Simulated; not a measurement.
`C#C[CH](Cl)[SnH3]` + CH₃NH₂ → `C[NH][SnH3]` + `C#CCCl`  (ligand exchange at the Sn–C bond)

Program: an electronic-structure code. Geometries: PBE0-D4/def2-TZVP. ΔE: electronic, gas phase. CBS: MP2 limit from def2 TZ/QZ plus the TZ coupled-cluster correction, frozen cores. DFT in def2-TZVPP. B3LYP here is the variant with VWN-RPA as its local correlation; programs differ in this. Elements past krypton have def2 core potentials. For Sn outer-core shells are correlated without core-valence functions, which leaves a few kJ/mol of doubt a bond.

(1) Is it downhill or uphill in electronic energy at CCSD(T)/CBS, and by how much? (Estimate.)

(2) What do these levels give: r2SCAN-D4, PBE0-D4, ωB97X-V, B2PLYP, PBE, r2SCAN, PBE0, B3LYP, CCSD(T)/def2-TZVPP, MP2/def2-QZVPP, MP2/CBS(def2), CCSD/CBS(def2)? (An estimate is asked.)

Largest T1 diagnostic among the species: 0.013.

## Answers

(1) The program gave: Downhill: ΔE = -0.04 eV.

(2) The program gave: r2SCAN-D4 -0.03, PBE0-D4 -0.01, ωB97X-V -0.07, B2PLYP -0.07, PBE -0.03, r2SCAN -0.03, PBE0 -0.03, B3LYP -0.09, CCSD(T)/def2-TZVPP -0.04, MP2/def2-QZVPP -0.01, MP2/CBS(def2) -0.01, CCSD/CBS(def2) -0.06 eV.

The D4 term adds +0.04 eV with B3LYP and +0.03 eV with PBE0; it sums over pairs of atoms, weighted by their polarisabilities, and B3LYP, whose exchange is more repulsive, gets the larger term. In def2-TZVPP, CCSD(T) changes the Hartree–Fock value by +0.12 eV (the triples alone add +0.02 eV) and MP2 changes it by +0.16 eV.

Wall-clock times of runs on species here (7 to 10 atoms): PBE0-D4/def2-TZVPP single point (4 runs), 1.1 to 2.9 s each; wB97X-V/def2-TZVPP single point (4 runs), 3 to 7.5 s each; PBE0-D4/def2-TZVP relaxation (4 runs), 4.4 to 35 s each; CCSD(T)/def2-TZVPP single point (4 runs), 7 s to 3.1 min each. They ran on 2 to 4 threads of Arm Neoverse V2 or Intel Xeon Platinum 8581C (where recorded). Some hosts were shared with other jobs. The program was a development build.
